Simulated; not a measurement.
Consider the ligand exchange at a B–O bond: `CCOB(F)Cl` + `OC(F)(F)F` → `FB(Cl)OC(F)(F)F` + ethanol.

Computed with an electronic-structure code on PBE0-D4/def2-TZVP structures; ΔE is electronic, products minus reactants. CCSD(T)/CBS is the MP2 limit (def2-TZVPP, def2-QZVPP) plus CCSD(T) − MP2 in def2-TZVPP, frozen cores. DFT in def2-TZVPP. One conformer a species, not always the lowest.

```json
{"level": "BLYP", "ΔE (kJ/mol)": "38.0"}
{"level": "SCS-MP2/def2-TZVPP", "ΔE (kJ/mol)": "40.0"}
{"level": "SCS-MP2/def2-QZVPP", "ΔE (kJ/mol)": "40.2"}
{"level": "HF/CBS(def2)", "ΔE (kJ/mol)": "35.6"}
```

Question: What does CCSD(T)/CBS give? (Best estimate.)

Answer: the program gave: +39.7 kJ/mol. The listed levels differ from it by -1.7, 0.3, 0.5, -4.1 kJ/mol.

Question: What do rigid-rotor, harmonic-oscillator terms from PBE0-D4/def2-TZVP frequencies (298.15 K, 1 bar) make of the CCSD(T)/CBS value? (Best estimate.)

Answer: the program gave: ΔZPE = -2.0 kJ/mol, ΔH = +38.5 kJ/mol, ΔS = -2 J/(mol·K), ΔG = +39.1 kJ/mol.

Largest T1 diagnostic among the species: 0.012.

Leaving LDA and LC-ωPBE aside and taking each functional with its dispersion term where it has one, the values, not all of them listed here, spread over 3.0 kJ/mol, from B97M-V to PBE-QIDH. LDA lies +4.2 kJ/mol from PBE without D4.

CCSD(T)/CBS has its own doubt, a few kJ/mol and more with outer-core shells, so smaller differences from it don't rank the levels.

Wall times of runs on species here (6 to 11 atoms): PBE0-D4/def2-TZVPP single point (4 runs), 1.6 to 4.9 s each on 2 to 4 threads; PBE0-D4/def2-TZVP vibrational analysis (4 runs), 60 s to 2.6 min each on 2 to 4 threads, plus one NVIDIA H100 GPU for one of the runs. They ran on AMD EPYC 7B13 or AMD EPYC 7R13 (where recorded). Some hosts and some GPUs were shared, so the times are rough. The program was a development build.
